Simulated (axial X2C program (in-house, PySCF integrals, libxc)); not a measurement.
# Spin–orbit effects down a group: molecules with Li (ions), CCSD

Calculated with an axial X2C code built on PySCF integrals, spin-free (one-electron X2C) or two-component (2c: spin–orbit coupling with atomic mean-field Coulomb and Gaunt terms, which also bring small scalar terms), in Dyall basis sets with cores contracted in-house; open shells are unrestricted.

Basis sets: Ba dyall-cv3z, Be dyall-cv3z, Ca dyall-cv3z, Li dyall-cv3z, Mg dyall-cv3z, Ra dyall-cv3z, Sr dyall-cv3z. Frozen shells (counts by l): LiBe⁺ Be 1s, Li 1s, 2 electrons correlated; LiMg⁺ Mg 2s1p, Li 1s, 2 electrons correlated; LiCa⁺ Ca 2s1p, Li 1s, 10 electrons correlated; LiSr⁺ Sr 3s2p1d, Li 1s, 10 electrons correlated; LiBa⁺ Ba 4s3p2d, Li 1s, 10 electrons correlated; LiRa⁺ Ra 5s4p3d1f, Li 1s, 10 electrons correlated. Coupled cluster in natural virtuals with an MP2 remainder. Where the outer core of a metal is frozen, bonds come out longer and ionisation energies lower. Frozen cores can differ along the series, which adds to the trend.

```json
{"molecule": "LiBe⁺", "spin-free state": "M_S = 0, Λ = 0", "Re (Å)": "2.629", "ωe (cm⁻¹)": "313.7", "De (eV)": "0.59", "2c state": "Ω = 0", "Re 2c (Å)": "2.629", "ωe 2c (cm⁻¹)": "313.7", "De 2c (eV)": "0.59"}
{"molecule": "LiMg⁺", "spin-free state": "?", "Re (Å)": "?", "ωe (cm⁻¹)": "?", "De (eV)": "?", "2c state": "?", "Re 2c (Å)": "?", "ωe 2c (cm⁻¹)": "?", "De 2c (eV)": "?"}
{"molecule": "LiCa⁺", "spin-free state": "M_S = 0, Λ = 0", "Re (Å)": "3.291", "ωe (cm⁻¹)": "242.0", "De (eV)": "1.20", "2c state": "Ω = 0", "Re 2c (Å)": "3.291", "ωe 2c (cm⁻¹)": "242.0", "De 2c (eV)": "1.19"}
{"molecule": "LiSr⁺", "spin-free state": "M_S = 0, Λ = 0", "Re (Å)": "3.446", "ωe (cm⁻¹)": "226.7", "De (eV)": "1.33", "2c state": "Ω = 0", "Re 2c (Å)": "3.446", "ωe 2c (cm⁻¹)": "226.7", "De 2c (eV)": "1.34"}
{"molecule": "LiBa⁺", "spin-free state": "M_S = 0, Λ = 0", "Re (Å)": "3.603", "ωe (cm⁻¹)": "220.6", "De (eV)": "1.35", "2c state": "Ω = 0", "Re 2c (Å)": "3.602", "ωe 2c (cm⁻¹)": "220.6", "De 2c (eV)": "1.35"}
{"molecule": "LiRa⁺", "spin-free state": "M_S = 0, Λ = 0", "Re (Å)": "3.682", "ωe (cm⁻¹)": "211.6", "De (eV)": "1.28", "2c state": "Ω = 0", "Re 2c (Å)": "3.675", "ωe 2c (cm⁻¹)": "212.2", "De 2c (eV)": "1.29"}
```

Task: Estimate the 2c Re and ωe of LiMg⁺ as the mean of its neighbours in the table.

Result: Re ≈ 2.960 Å, ωe ≈ 277.9 cm⁻¹. The CCSD runs give the row below, so the estimate misses by 0.024 Å and 16.4 cm⁻¹.

```
molecule  spin-free state  Re (Å)  ωe (cm⁻¹)  De (eV)  2c state  Re 2c (Å)  ωe 2c (cm⁻¹)  De 2c (eV)
   LiMg⁺   M_S = 0, Λ = 0   2.936      261.5     0.81     Ω = 0      2.936         261.5        0.81
```

Fragments in 2c: Be + Li+, Mg + Li+, Ca + Li+, Sr + Li+, Ba+ + Li, Ra+ + Li. Each entry is the lowest single determinant of a limited PBE0 search at one distance. De goes to single-determinant-based atoms at the same level (for ions the charge split of lowest energy) and is withheld (n/a) where an atom does not fit its ground term or J level. Main or longest-lived isotopes. One determinant is a doubtful description, or other states lie close, for LiBa⁺; these need not be ground states, and all values refer to the states named.

Cost: 12 timed runs behind this (inputs of 2 atoms) took 0.57 to 29 s of wall time each (median 15 s), on one thread of various AMD EPYC and Arm Neoverse processors (where recorded). Some hosts were shared with other jobs.
